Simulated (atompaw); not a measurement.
## How hard is this uranium PAW (atompaw) potential?

atompaw 4.2.0.5 input, output lines left out:

```
U 92
LDA-PW scalarrelativistic loggrid 2001 logderivrange -6 5 276
7 7 6 5 0 0
7 1 0
6 2 1
5 3 3
0 0 0
c
c
c
c
c
v
v
c
c
c
c
v
v
c
c
c
v
c
v
3
3.00 2.95 2.50 1.65
n
n
y
0.2
n
y
0.25
n
custom polynom2 7 10 vanderbiltortho sinc
4 0 vpsmatchnc
2.35
2.15
2.30
3.00
3.00
3.00
2.00
3.00
```

The pseudo-atom Hamiltonian at the reference potential is diagonalised in spherical Bessel functions j_l(qr) that vanish at 20 bohr, with q² up to the cutoff. All-electron valence levels (Ry): 6s -3.5346, 7s -0.3232, 6p -1.7178, 7p -0.0899, 6d -0.1816, 5f -0.2564.

How do the lowest levels (Ry) of each channel move with the cutoff, and are there ghosts?

```
cutoff (Ry)     s #1     s #2     s #3     p #1     p #2    p #3     d #1    d #2     f #1    f #2  Σ f·Δε (mRy)
          8  -3.5455  -0.3292  -0.0039  -1.7087  -0.0885  0.0519  -0.1691  0.0520   0.0967  0.2043        1159.5
         12  -4.2730  -3.5292  -0.3221  -1.7147  -0.0896  0.0516  -0.1797  0.0512   0.0295  0.0968         891.2
         18  -6.4524  -3.5337  -0.3232  -1.7170  -0.0897  0.0515  -0.1805  0.0511  -0.2263  0.0967          97.4
         25  -7.0181  -3.5343  -0.3232  -1.7177  -0.0898  0.0513  -0.1812  0.0510  -0.2547  0.0967           6.0
         35  -7.2240  -3.5345  -0.3232  -1.7177  -0.0898  0.0513  -0.1814  0.0510  -0.2554  0.0967           3.4
         40  -7.2455  -3.5346  -0.3232  -1.7177  -0.0898  0.0513  -0.1815  0.0510  -0.2555  0.0967           2.8
         50  -7.2612  -3.5346  -0.3232  -1.7177  -0.0898  0.0512  -0.1815  0.0510  -0.2556  0.0967           2.5
         60  -7.2663  -3.5346  -0.3232  -1.7177  -0.0898  0.0512  -0.1815  0.0510  -0.2557  0.0967           2.2
         80  -7.2675  -3.5346  -0.3232  -1.7178  -0.0898  0.0512  -0.1815  0.0510  -0.2559  0.0967           1.3
        100  -7.2676  -3.5346  -0.3232  -1.7178  -0.0898  0.0512  -0.1815  0.0510  -0.2560  0.0967           1.0
        120  -7.2676  -3.5346  -0.3232  -1.7178  -0.0898  0.0512  -0.1815  0.0510  -0.2562  0.0967           0.5
        400  -7.2677  -3.5346  -0.3232  -1.7178  -0.0898  0.0512  -0.1815  0.0510  -0.2564  0.0967           0.0
```

Result: ghost state, extra bound levels that the all-electron valence spectrum of the same l lacks: s at -98.9 eV (a true bound ghost makes a file unfit for plane-wave use); 10 mRy is reached at 25 Ry and 1 mRy at 100 Ry.

Time and hardware: the atompaw run behind this took 14 s of wall time on one thread (processor not recorded).
